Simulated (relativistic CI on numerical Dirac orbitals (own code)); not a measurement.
Radial parameters of Bh⁸⁹⁺

These numbers are calculated, not measured: Dirac-Coulomb-Breit CI, orbitals from a KLI potential per configuration, model QED (radiative potential, 1s self-energy scaled to tabulated hydrogen-like ionisation energies), unscaled Slater integrals (own radial code, finite nucleus).

Slater integrals F^k, G^k are unscaled and averaged over j, outside the closed core [Ne]; ζ comes from projecting the Hamiltonian with its Breit term on Σ l·s of the shell.

- 3s2 3p5 3d: ζ(3p) = 1.2148e+07, F^2(3p,3d) = 843810, G^1(3p,3d) = 890650, G^3(3p,3d) = 593700, ζ(3d) = 1.3807e+06 cm⁻¹; <r>(3p) = 0.1144, <r^2>(3p) = 0.01537, <r>(3d) = 0.1052, <r^2>(3d) = 0.0128 (bohr units).
- 3s 3p6 3d: G^2(3s,3d) = 751860, ζ(3d) = 1.3857e+06 cm⁻¹; <r>(3s) = 0.1103, <r^2>(3s) = 0.01407, <r>(3d) = 0.1052, <r^2>(3d) = 0.01281 (bohr units).
- 3s2 3p5 4s: ζ(3p) = 1.2211e+07, G^1(3p,4s) = 127490 cm⁻¹; <r>(3p) = 0.1141, <r^2>(3p) = 0.0153, <r>(4s) = 0.2111, <r^2>(4s) = 0.05056 (bohr units).

Averages of the first 10 configurations, taken without configuration mixing, which lowers the lowest level and can move excited configurations by several eV; other configurations of the list can lie among them:

| Configuration | Parity | States | Average energy above the lowest level (eV) |
| --- | --- | --- | --- |
| 3s2 3p6 | even | 1 | 1.1 |
| 3s2 3p5 3d | odd | 60 | 1425.0 |
| 3s 3p6 3d | even | 20 | 3328.9 |
| 3s2 3p5 4s | odd | 12 | 6038.6 |
| 3s2 3p5 4p | even | 36 | 6781.4 |
| 3s2 3p5 4d | odd | 60 | 7363.6 |
| 3s2 3p5 4f | even | 84 | 7620.3 |
| 3s 3p6 4s | even | 4 | 7950.7 |
| 3p6 3d2 | even | 45 | 6675.8 |
| 3p5 3d3 | odd | 720 | 8094.6 |

Cost: the run behind this took 1.6 s (wall time) on one thread of Intel Xeon Platinum 8375C (Ice Lake). The host was shared, so the time is rough.
